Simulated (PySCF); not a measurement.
## Dipole moment and polarisability of W(py)(CO)5

Species: W(py)(CO)5, C10H5NO5W (singlet state).
Geometry (PBE0-D3(BJ)/def2-SVP, Å), atoms numbered from 1 in this order:
```xyz
22
C10H5NO5W angstrom
W     -0.0160    0.0037   -1.6949
N     -0.0035   -0.0045    0.6026
C      0.7736   -0.8579    1.2879
C      0.8123   -0.8965    2.6758
C      0.0132   -0.0145    3.3978
C     -0.7945    0.8723    2.6913
C     -0.7725    0.8441    1.3029
H      1.3882   -1.5357    0.6917
H      1.4654   -1.6141    3.1749
H      0.0195   -0.0183    4.4900
H     -1.4417    1.5861    3.2034
H     -1.3944    1.5259    0.7189
C     -0.0259    0.0104   -3.6939
O     -0.0321    0.0148   -4.8461
C      2.0434    0.0197   -1.7262
O      3.1894    0.0268   -1.7702
C     -2.0752   -0.0096   -1.7119
O     -3.2214   -0.0120   -1.7488
C     -0.0300    2.0620   -1.7245
O     -0.0498    3.2080   -1.7690
C     -0.0102   -2.0548   -1.7312
O     -0.0018   -3.2009   -1.7774
```

Level: CAM-B3LYP/def2-SVPD (PySCF), static field, nuclei fixed, core orbitals frozen in the response. The polarisability tensor in these axes (au):

```
x   185.37 -13.21   0.29
y   -13.21 187.99  -0.19
z     0.29  -0.19 217.05
```

Task: Diagonalise the tensor; give its mean and Δα, where Δα² is half the sum of the squared differences of the eigenvalues.

Result: Principal values 173.40, 199.94 and 217.06 au; mean 196.80 au = 29.16 Å³ = 32.45 × 10⁻⁴⁰ C²·m²/J; Δα = 38.10 au (19 % of the mean).

Task: What is the dipole moment, and where does it point?

Result: (0.06, -0.03, 8.26) D, 8.26 D in size, pointing from the negative to the positive side. Measured along this direction, the outermost atoms are O14 at the negative end and H10 at the positive end.

Task: Rayleigh depolarisation ratio (linearly polarised light, static tensor)?

Result: ρ = 3Δα²/(45ᾱ² + 4Δα²) = 4354.7/(1742908 + 5806.3) = 0.00249.

Task: What would n − 1 = 2πNα be for an ideal gas of these molecules at 500 K and 1 atm, electronic part alone?

Result: N = p/kT = 1.4678 × 10¹⁹ cm⁻³, so n − 1 = 2π × N × 29.16 × 10⁻²⁴ cm³ = 2690 × 10⁻⁶ at long wavelengths.

Task: Molar refractivity from α?

Result: Lorentz–Lorenz: R = (4π/3)N_A α = 2.5225 cm³/(mol·Å³) × 29.16 Å³ = 73.6 cm³/mol, in the limit of long wavelengths.

Task: Form Σ f/ω² (atomic units) for the 10 lowest TDDFT singlets, given as eV and f, and set it beside the mean polarisability, which is this sum over all singlets: 3.05, 0.0152; 3.11, 0.0135; 3.14, 0.0012; 3.29, 0.0001; 3.39, 0.0194; 3.52, 0.0000; 3.64, 0.0807; 3.77, 0.0437; 3.78, 0.0015; 3.82, 0.0006.

Result: They add up to 10.47 au, 5.3 % of the 196.80 au; the largest single term is 4.50 au, from the state at 3.64 eV. Terms in order: 1.21, 1.04, 0.09, 0.01, 1.25, 0.00, 4.50, 2.28, 0.08, 0.03 au. Higher excitations give the rest. The strengths listed sum to 0.176.

Isolated species at its PBE0-D3(BJ)/def2-SVP geometry, gas phase. Atoms past krypton carry effective core potentials; spin–orbit coupling is left out.

The run behind these numbers computed excited states as well. On 2 threads of an Intel Xeon 6975P-C, on a shared host, this took 2.9 min wall, 6.4 min CPU (with the writing of density and orbital grids) and 4.1 GiB of memory at its peak.
